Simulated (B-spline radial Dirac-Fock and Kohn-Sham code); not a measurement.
**Elastic scattering of 67.3 keV electrons by the free thorium atom**

Model: relativistic (Dirac) partial waves in the static field of the Dirac-Fock atom with Furness-McCarthy exchange, without polarisation or absorption potentials. Program: an atomic code on a B-spline grid.

The run's input, task.json:

```json
{"items": [{
  "Z": 90,
  "q": 0,
  "cfg": [[1, 0, 2], [2, 0, 2], [2, 1, 6], [3, 0, 2], [3, 1, 6], [3, 2, 10], [4, 0, 2], [4, 1, 6], [4, 2, 10], [4, 3, 14], [5, 0, 2], [5, 1, 6], [5, 2, 10], [6, 0, 2], [6, 1, 6], [6, 2, 2], [7, 0, 2]],
  "A": 232,
  "rrms": 5.7848,
  "do": "elastic",
  "energies": [[67300.0, 0]],
  "theta": [5, 10, 15, 20, 25, 30, 35, 40, 45, 50, 55, 60, 65, 70, 75, 80, 85, 90, 95, 100, 105, 110, 115, 120, 125, 130, 135, 140, 145, 150, 155, 160, 165, 170, 175]
}]}
```

Run with: `python xray2_run.py task.json out`

| θ (°) | dσ/dΩ (a₀²/sr) | Sherman function |
| --- | --- | --- |
| 5 | 4.70 | 0.000 |
| 10 | 0.534 | 0.000 |
| 15 | 0.146 | -0.001 |
| 20 | 0.0553 | 0.002 |
| 25 | 0.0254 | 0.011 |
| 30 | 0.0135 | 0.025 |
| 35 | 0.00796 | 0.042 |
| 40 | 0.00509 | 0.058 |
| 45 | 0.00346 | 0.068 |
| 50 | 0.00249 | 0.068 |
| 55 | 0.00187 | 0.056 |
| 60 | 0.00147 | 0.031 |
| 65 | 0.00118 | -0.007 |
| 70 | 0.000982 | -0.054 |
| 75 | 0.000833 | -0.108 |
| 80 | 0.000721 | -0.167 |
| 85 | 0.000634 | -0.225 |
| 90 | 0.000565 | -0.282 |
| 95 | 0.000511 | -0.333 |
| 100 | 0.000467 | -0.378 |
| 105 | 0.000431 | -0.415 |
| 110 | 0.000403 | -0.441 |
| 115 | 0.000379 | -0.458 |
| 120 | 0.000360 | -0.464 |
| 125 | 0.000344 | -0.460 |
| 130 | 0.000331 | -0.447 |
| 135 | 0.000320 | -0.425 |
| 140 | 0.000311 | -0.396 |
| 145 | 0.000304 | -0.360 |
| 150 | 0.000299 | -0.318 |
| 155 | 0.000294 | -0.272 |
| 160 | 0.000291 | -0.221 |
| 165 | 0.000288 | -0.169 |
| 170 | 0.000286 | -0.113 |
| 175 | 0.000285 | -0.057 |

The total elastic cross section is 1.47 a₀², the first transport cross section 0.0118 a₀² and the second, weighted with (3/2) sin²θ, 0.0242 a₀². The mean deflection is ⟨1 − cos θ⟩ = 0.00803, and 0.16 % of the collisions scatter beyond 90°.

Values without a named source are computed, but for edge energies of neutral atoms, which are taken from tables.
